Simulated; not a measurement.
All-electron atom: Fm25+ in [Xe] 4f14 5d7. Calculated with a radial shooting solver on a logarithmic mesh with Libxc functionals: Dirac Kohn-Sham, relativistic LDA (MacDonald-Vosko exchange, VWN5 correlation), spin-unpolarised, spherical densities, finite nucleus; open shells fill j = l - 1/2 first; Fermi nuclear charge, rms radius 5.89 fm (estimated from 0.836 A^(1/3) + 0.57 fm). Some entries of the table are withheld. Estimate them.

orbital,occ.,eigenvalue (eV),<r> (bohr),<1/r> (bohr^-1)
1s1/2,2,-141602.8,0.01208,142.5
2s1/2,2,-27863.44,(1),36.78
2p1/2,2,-27012.00,0.03974,36.81
2p3/2,4,-21267.06,0.05105,25.03
3s1/2,2,(2),0.1299,13.26
3p1/2,2,-7298.025,0.1213,(3)
3p3/2,4,-5942.098,0.1415,(4)
3d3/2,4,-5317.469,0.1213,9.961
3d5/2,6,-5054.902,0.1271,9.385
4s1/2,2,-2506.826,0.2794,(5)
4p1/2,2,-2321.065,0.2760,5.616
4p3/2,4,-1949.029,0.3140,4.537
4d3/2,4,-1655.389,0.3068,4.374
4d5/2,6,-1588.487,0.3176,4.171
4f5/2,6,-1200.742,0.2984,3.947
4f7/2,8,-1181.839,0.3035,3.871
5s1/2,2,-1026.941,0.5512,2.694
5p1/2,2,-947.3262,0.5627,2.601
5p3/2,4,-839.1431,0.6272,2.214
5d3/2,4,-717.4951,0.6572,2.061
5d5/2,3,-699.0423,0.6748,1.991

Answer. 
(1) 2s1/2 <r> (bohr): 0.04975
(2) 3s1/2 eigenvalue (eV): -7695.615
(3) 3p1/2 <1/r> (bohr^-1): 13.19
(4) 3p3/2 <1/r> (bohr^-1): 10.05
(5) 4s1/2 <1/r> (bohr^-1): 5.718

The run behind this took 0.14 s on one thread (processor not recorded).
